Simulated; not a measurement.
Reactions of CH7BSSi, SMILES `CB[SiH2]S`.

Program: an electronic-structure code. Geometries: PBE0-D4/def2-TZVP. ΔE: electronic, gas phase. CCSD(T)/CBS adds triple-zeta CCSD(T) − MP2 to the extrapolated MP2 energy (def2 sets, frozen cores). This one scheme is used for every species. For Ge, Se outer-core shells are correlated without core-valence functions, which leaves a few kJ/mol of doubt a bond. Scalar relativity is left out up to krypton. One conformer a species, not always the lowest. Close contacts that the SMILES don't draw, and that count in the energies: Se···B 2.35 Å in `CBC[SeH]`; S···Al 2.52 Å in `[AlH2][SiH2]CS[SiH3]`.

Q: Order these by ΔE at CCSD(T)/CBS, lowest first. (Estimate.)
A. `CB[SiH2]S` + `C[O][Zn][OH]` → `CO[SiH2]S` + `C[BH][Zn][OH]`
B. `CB[SiH2]S` + `CBBF` → `CBBC` + `FB[SiH2]S`
C. `CB[SiH2]S` + `[NH2][GeH3]` → `N[SiH2]S` + `C[BH][GeH3]`
D. `CB[SiH2]S` + `O[SiH3]` → `[SiH3]O[SiH2]S` + `BC`
E. `CB[SiH2]S` + `CNC` → `CBN(C)C` + `[SiH3]S`
F. `CB[SiH2]S` + `BO` → `BO[SiH2]S` + `BC`
G. `CB[SiH2]S` + `[AlH2][SiH2]CS[SiH3]` → `CB[SiH2][SiH2][AlH2]` + `[SiH3]SCS`
H. `CB[SiH2]S` + `C#CC[SeH]` → `CBC[SeH]` + `C#C[SiH2]S`

A: E (-1.74 eV), D (-1.37 eV), H (-1.18 eV), F (-1.09 eV), A (-0.78 eV), C (-0.69 eV), B (0.00 eV), G (+1.23 eV).

Largest T1 diagnostic: 0.017, for `C[O][Zn][OH]`.

Wall times of runs on species here: PBE0-D4/def2-TZVP vibrational analysis (23 runs), 13 s to 5.3 min each. They ran on 2 to 4 threads of various AMD EPYC, Arm Neoverse and Intel Xeon processors (where recorded), plus one NVIDIA H100 GPU for 2 of the runs. Some shared hosts and GPUs; development build.
